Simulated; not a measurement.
Calculated with an electronic-structure code (gas phase, PBE0-D4/def2-TZVP geometries, no zero-point term in ΔE). CCSD(T)/CBS adds triple-zeta CCSD(T) − MP2 to the extrapolated MP2 energy (def2 sets, frozen cores). DFT in def2-TZVPP. B3LYP here is the variant with VWN-RPA as its local correlation; programs differ in this. Elements past krypton have def2 core potentials. For Sn outer-core shells are correlated without core-valence functions, which leaves a few kJ/mol of doubt a bond. Each species was taken in one conformer, which may not be the lowest.

`[SiH3][SiH2][SnH3]` + `NBC(F)F` → `N[BH][SnH3]` + `FC(F)[SiH2][SiH3]`  (redistribution)

```tsv
level	ΔE (kcal/mol)	difference from CCSD(T)/CBS
ωB97X-V	16.1	-0.2
B2PLYP	16.3	0.0
r2SCAN	16.8	0.5
B3LYP	16.3	0.0
HF/def2-TZVPP	17.3	1.0
HF/def2-QZVPP	17.2	0.9
SCS-MP2/def2-QZVPP	15.9	-0.4
HF/CBS(def2)	17.2	0.9
MP2/CBS(def2)	16.5	0.2
CCSD/CBS(def2)	16.5	0.2
CCSD(T)/CBS	16.3	0
```

Largest T1 diagnostic among the species: 0.014.

In def2-TZVPP, CCSD(T) changes the Hartree–Fock value by −1.3 kcal/mol (the triples alone add −0.2 kcal/mol) and MP2 changes it by −1.1 kcal/mol. From PBE to PBE0 (25 % exact exchange), in def2-TZVPP and without D4, ΔE moves by +0.9 kcal/mol.

CCSD(T)/CBS has its own doubt, a few kJ/mol and more with outer-core shells, so smaller differences from it don't rank the levels.

Wall-clock times of runs on species here (9 to 11 atoms): PBE0-D4/def2-TZVPP single point (4 runs), 2.6 to 3.7 s each; MP2/def2-QZVPP single point (4 runs), 19 to 28 s each; PBE0-D4/def2-TZVP relaxation (4 runs), 15 to 46 s each; CCSD(T)/def2-TZVPP single point (4 runs), 98 s to 3 min each. They ran on 2 to 4 threads of Arm Neoverse V1 or Arm Neoverse V2 (where recorded). Some hosts were shared, and the program was a development build.
